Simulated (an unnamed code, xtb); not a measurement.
## Two structures of BGaH3NSn

Structure X is a singlet given by its coordinates and structure Y is a singlet given by its coordinates. Both are isolated molecules in the gas phase, relaxed with PBE0-D3(BJ)/def2-SVP.

X (Å):

```yaml
atoms:
  - { symbol: B, position_ang: [0.9741, 1.5726, 3.3761] }
  - { symbol: Ga, position_ang: [1.8775, -1.4555, 3.0889] }
  - { symbol: N, position_ang: [1.1703, 0.5439, 2.6620] }
  - { symbol: Sn, position_ang: [1.0426, -0.2334, 0.5850] }
  - { symbol: H, position_ang: [0.4616, -1.7266, 1.5350] }
  - { symbol: H, position_ang: [0.7998, 2.5190, 4.0672] }
  - { symbol: H, position_ang: [2.6220, -1.0452, 1.1472] }
```

Close contacts (Å): B1–N3 1.27, Ga2–N3 2.16, Ga2–Sn4 2.91, N3–Sn4 2.22, B1–H6 1.18, Ga2–H5 2.12, Ga2–H7 2.12, Sn4–H5 1.86, Sn4–H7 1.86.

Y (Å):

```xyz
7

B    -1.2435    0.4580    1.3904
Ga   -2.0679    1.2777   -0.8596
N    -2.3305    1.2557    1.0698
Sn   -0.4149   -0.4060    3.3549
H    -0.5927    0.1038    0.3710
H    -2.9754    1.6344    1.7542
H     0.7500    0.9426    3.4254
```

Close contacts (Å): B1–Ga2 2.53, B1–N3 1.39, B1–Sn4 2.30, Ga2–N3 1.95, B1–H5 1.26, N3–H6 1.01, Sn4–H7 1.78.

Question: Estimate which is lower in electronic energy at CCSD(T)/def2-SVP + ΔMP2/def2-TZVPP, and by roughly how much.

Answer: The CCSD(T)/def2-SVP + ΔMP2/def2-TZVPP calculation puts structure X lower, by 30.1 kJ/mol.

How the difference moves with the method:

| level | geometry | E(Y) − E(X) (kJ/mol) | departure from the last row (kJ/mol) | job, with rough time for the two |
| --- | --- | --- | --- | --- |
| PBE0-D3(BJ)/def2-SVP | PBE0-D3(BJ)/def2-SVP | +11.4 | −18.7 | optimisation, 77 s |
| HF/def2-SVP | PBE0-D3(BJ)/def2-SVP | −2.5 | −32.6 | part of the CCSD(T) run |
| MP2/def2-SVP | PBE0-D3(BJ)/def2-SVP | +26.2 | −3.9 | part of the CCSD(T) run |
| CCSD(T)/def2-SVP | PBE0-D3(BJ)/def2-SVP | +16.4 | −13.8 | single point |
| CCSD(T)/def2-SVP + ΔMP2/def2-TZVPP | PBE0-D3(BJ)/def2-SVP | +30.1 |  | single point, 38 s |

HF/def2-SVP puts the two in the other order. The largest departure from CCSD(T)/def2-SVP + ΔMP2/def2-TZVPP is that of HF/def2-SVP, 32.6 kJ/mol. Levels run at GFN2-xTB geometries aren't shown. The last row adds to CCSD(T) the change of the MP2 difference between the two basis sets, here +13.8 kJ/mol, a large step that makes the value less sure.

With harmonic frequencies from PBE0-D3(BJ)/def2-SVP (ideal gas, rigid rotor, one conformer each, 400 K, 1 atm): on the last row, ΔE + ΔZPE = +41.3, ΔH = +40.9, ΔG = +40.0 kJ/mol.

The correlated steps freeze 15 core orbitals; the filled d shell of Ga and Sn is correlated, in a basis made for valence electrons. Atoms past krypton carry core potentials in the def2 sets and no spin–orbit term is included. Mirror images aren't counted in ΔG. Codes used: unnamed code; the last row on 1 thread of Intel(R) Xeon(R) 6975P-C (Granite Rapids) on a shared host.

Timing: 14 timed runs behind this (inputs of 7 atoms) took 0.21 s to 1.8 min of wall time each (median 7.1 s), on one thread of Intel Xeon 6975P-C (Granite Rapids). The machines were shared, so the times are rough. The unnamed code was a development build.
